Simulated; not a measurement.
Geometry (Å), basis def2-TZVP:
```xyz
3

S     -1.27126    -0.27002    -0.00852
S      0.62486    -0.25329     0.00830
O      1.29280     1.04663     0.00044
```

Output of a run of the program:

```
Functional definition: PBE0
integrals: 0.03 GiB planned
693 factors; their error is unknown
mean field: 0.30 GiB planned
mean field evaluation 1: about -23704.3428 eV, gradient 5.2e1 eV
mean field evaluation 2: about -23666.0146 eV, gradient 1.4e2 eV
mean field evaluation 4: about -23708.2064 eV, gradient 1.6e1 eV
mean field evaluation 8: about -23708.9343 eV, gradient 4.0e-2 eV
mean field evaluation 16: about -23708.9892 eV, gradient 6.4e-5 eV
mean field -23708.98923848 eV, -871.2892839842 hartree, gradient 6.4e-5 eV, S^2 0.000000; 0 other end points of the search recorded, 0 dependent functions left out
the calculation of the forces begins
reference -23708.98925729 eV, -871.2892846753 hartree; 20, 20 occupied and 85, 85 virtual orbitals, 693 factors
relax step   1: F+E_penalty+E_count = -23708.98923848 eV  Δ(F+E_penalty+E_count) = +0.000e0 eV  max|allowed force component| = 5.003e-1 eV/Å  Δτ_max = 0.0000 Å  (29 SCF iters, accepted)
these checks for a lower state are left out or cut short: starts, cluster_reference, orbital_swaps, neighbouring_geometries, increment
integrals: 0.03 GiB planned
693 factors; their error is unknown
mean field: 0.30 GiB planned
mean field -23708.99494936 eV, -871.2894938551 hartree, gradient 1.6e-5 eV, S^2 0.000000; 0 other end points of the search recorded, 0 dependent functions left out
the calculation of the forces begins
reference -23708.99496817 eV, -871.2894945462 hartree; 20, 20 occupied and 85, 85 virtual orbitals, 693 factors
relax step   2: F+E_penalty+E_count = -23708.99494936 eV  Δ(F+E_penalty+E_count) = -5.711e-3 eV  max|allowed force component| = 2.456e-1 eV/Å  Δτ_max = 0.0114 Å  (33 SCF iters, accepted)
these checks for a lower state are left out or cut short: starts, cluster_reference, orbital_swaps, neighbouring_geometries, increment
integrals: 0.03 GiB planned
693 factors; their error is unknown
mean field: 0.30 GiB planned
mean field evaluation 32: about -23708.9955 eV, gradient 1.7e-5 eV
mean field -23708.99552677 eV, -871.2895150743 hartree, gradient 1.7e-5 eV, S^2 0.000000; 0 other end points of the search recorded, 0 dependent functions left out
the calculation of the forces begins
reference -23708.99554556 eV, -871.2895157651 hartree; 20, 20 occupied and 85, 85 virtual orbitals, 693 factors
relax step   3: F+E_penalty+E_count = -23708.99552677 eV  Δ(F+E_penalty+E_count) = -5.774e-4 eV  max|allowed force component| = 5.374e-2 eV/Å  Δτ_max = 0.0019 Å  (33 SCF iters, accepted)
these checks for a lower state are left out or cut short: starts, cluster_reference, orbital_swaps, neighbouring_geometries, increment
integrals: 0.03 GiB planned
693 factors; their error is unknown
mean field: 0.30 GiB planned
mean field -23708.99555879 eV, -871.2895162512 hartree, gradient 1.4e-5 eV, S^2 0.000000; 0 other end points of the search recorded, 0 dependent functions left out
the calculation of the forces begins
reference -23708.99557759 eV, -871.2895169419 hartree; 20, 20 occupied and 85, 85 virtual orbitals, 693 factors
relax step   4: F+E_penalty+E_count = -23708.99555879 eV  Δ(F+E_penalty+E_count) = -3.203e-5 eV  max|allowed force component| = 4.620e-4 eV/Å  Δτ_max = 0.0006 Å  (27 SCF iters, accepted)
integrals: 0.03 GiB planned
693 factors; their error is unknown
mean field: 0.30 GiB planned
mean field -23708.99555879 eV, -871.2895162512 hartree, gradient 1.4e-5 eV, S^2 0.000000; 1 other end points of the search recorded, 0 dependent functions left out
the calculation of the forces begins
reference -23708.99557759 eV, -871.2895169419 hartree; 20, 20 occupied and 85, 85 virtual orbitals, 693 factors
Total energy: -23708.99557759 eV, -871.2895169419 hartree
Atom 0 at    -1.259836    -0.267330    -0.008450 Å, force    -0.000069    -0.000128     0.000001 eV/Å
Atom 1 at     0.620098    -0.250380     0.008230 Å, force    -0.000355    -0.000334     0.000000 eV/Å
Atom 2 at     1.286139     1.041025     0.000440 Å, force     0.000424     0.000462    -0.000001 eV/Å
Dipole moment:    -0.072854    -0.300691     0.002551 e Å
```

Question: Write an input that produces this run.

Answer: Several could match; the one computed here: 
Input:
```yaml
crystal:
  periodic: [false, false, false]
  atoms:
    - {symbol: S, position_ang: [-1.27126078, -0.27002223, -0.00852405]}
    - {symbol: S, position_ang: [0.62485943, -0.25329308, 0.00830410]}
    - {symbol: O, position_ang: [1.29280268, 1.04663060, 0.00043989]}
basis:
  gaussian:
    orbitals: def2-TZVP
hamiltonian:
  xc: {name: PBE0}
relax: {f_tol: 0.003, max_steps: 100}
```
